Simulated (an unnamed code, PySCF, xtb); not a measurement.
Energy difference R1 → P1, each structure at its B3LYP-D3(BJ)/def2-TZVP stationary point, reached from a drawn start; harmonic modes at that level show minima.
R1, H8O2Si2 (SMILES O.[SiH3]O[SiH3]) (charge 0, multiplicity 1):
| atom | x (Å) | y (Å) | z (Å) |
|---|---|---|---|
| Si | 1.5392 | 0.4473 | 0.2658 |
| O | -0.0747 | 0.2644 | -0.0465 |
| Si | -1.4920 | 1.1022 | 0.0675 |
| H | 2.2903 | -0.3049 | -0.7584 |
| H | 1.8844 | 1.8865 | 0.1906 |
| H | 1.8492 | -0.0677 | 1.6149 |
| H | -1.9286 | 1.1715 | 1.4795 |
| H | -2.4977 | 0.3826 | -0.7394 |
| H | -1.3015 | 2.4741 | -0.4562 |
| O | -0.1043 | -2.6838 | -0.2261 |
| H | 0.1057 | -2.9404 | -1.1294 |
| H | -0.2698 | -1.7320 | -0.2624 |
P1, H8O2Si2 (SMILES O[SiH3].O[SiH3]) (charge 0, multiplicity 1, Z-matrix in Å and degrees):
```
Si
O 1 1.6543
H 2 0.9599 1 118.50
H 1 1.4748 2 105.67 3 -178.46
H 1 1.4829 4 110.24 2 -120.62
H 1 1.4840 4 109.87 5 -119.07
H 5 2.8342 1 81.45 4 -60.75
Si 7 1.4768 5 136.91 1 54.80
O 8 1.6513 7 105.67 5 48.46
H 9 0.9598 8 118.79 7 -176.66
H 8 1.4827 7 109.86 9 -120.89
H 8 1.4839 7 109.45 11 -118.68
```

| level | reaction energy (kJ/mol) | minus MP2/CBS(aug-cc-pV(T+d)Z, aug-cc-pV(Q+d)Z) + ΔCCSD(T)/aug-cc-pV(T+d)Z |
|---|---|---|
| GFN1-xTB | -22.4 | -53.0 |
| GFN2-xTB | 15.2 | -15.4 |
| HF/aug-cc-pV(D+d)Z | 24.9 | -5.7 |
| HF/aug-cc-pV(T+d)Z | 28.5 | -2.1 |
| HF/aug-cc-pV(Q+d)Z | 29.1 | -1.5 |
| PBE/def2-TZVPPD | 24.0 | -6.6 |
| PBE-D3(BJ)/def2-TZVPPD | 25.7 | -4.9 |
| BLYP/def2-TZVPPD | 25.9 | -4.7 |
| BLYP-D3(BJ)/def2-TZVPPD | 29.7 | -0.9 |
| BLYP-D4/def2-TZVPPD | 30.6 | 0.0 |
| revPBE/def2-TZVPPD | 22.4 | -8.2 |
| revPBE-D4/def2-TZVPPD | 27.0 | -3.6 |
| r2SCAN/def2-TZVPPD | 26.9 | -3.7 |
| r2SCAN-D3(BJ)/def2-TZVPPD | 27.5 | -3.1 |
| r2SCAN-D4/def2-TZVPPD | 27.5 | -3.1 |
| B97M-V/def2-TZVPPD | 25.2 | -5.4 |
| B3LYP/def2-TZVPPD | 27.2 | -3.4 |
| B3LYP-D3(BJ)/def2-TZVPPD | 30.4 | -0.2 |
| B3LYP-D4/def2-TZVPPD | 31.0 | 0.4 |
| PBE0/def2-TZVPPD | 25.4 | -5.2 |
| PBE0-D3(BJ)/def2-TZVPPD | 27.2 | -3.4 |
| PBE0-D4/def2-TZVPPD | 27.6 | -3.0 |
| BHLYP-D3(BJ)/def2-TZVPPD | 32.2 | 1.6 |
| BHLYP-D4/def2-TZVPPD | 32.7 | 2.1 |
| M06-2X/def2-TZVPPD | 27.4 | -3.2 |
| CAM-B3LYP/def2-TZVPPD | 28.4 | -2.2 |
| CAM-B3LYP-D3(BJ)/def2-TZVPPD | 30.3 | -0.3 |
| wB97X-V/def2-TZVPPD | 27.5 | -3.1 |
| wB97M-V/def2-TZVPPD | 27.2 | -3.4 |
| B2PLYP-D3(BJ)/def2-TZVPPD | 31.1 | 0.5 |
| B2PLYP-D4/def2-TZVPPD | 30.8 | 0.3 |
| MP2/aug-cc-pV(D+d)Z | 29.1 | -1.5 |
| MP2/aug-cc-pV(T+d)Z | 31.6 | 1.0 |
| MP2/aug-cc-pV(Q+d)Z | 31.4 | 0.8 |
| MP2/CBS(aug-cc-pV(T+d)Z, aug-cc-pV(Q+d)Z) | 30.9 | 0.3 |
| SCS-MP2/aug-cc-pV(D+d)Z | 28.2 | -2.4 |
| SCS-MP2/aug-cc-pV(T+d)Z | 30.9 | 0.3 |
| SCS-MP2/aug-cc-pV(Q+d)Z | 30.7 | 0.1 |
| CCSD/aug-cc-pV(T+d)Z | 30.7 | 0.1 |
| MP2/CBS(aug-cc-pV(T+d)Z, aug-cc-pV(Q+d)Z) + ΔCCSD(T)/aug-cc-pV(T+d)Z | 30.6 | 0.0 |

 The comparison column counts from a level with limits of its own.

P less R. No zero-point or thermal terms. One arrangement of each flexible species, with no search for the lowest. No counterpoise correction.

Cores are frozen in the correlated methods. CBS: X⁻³ extrapolation of the correlation energy, Hartree–Fock from the larger set.

Run with the unnamed code (Gaussian basis) for Hartree–Fock, density functionals and correlated methods; PySCF for M06-2X and the D3/D4 terms; xtb for the GFN methods. No computed number here is a measurement.

The unnamed code is a first-principles code.
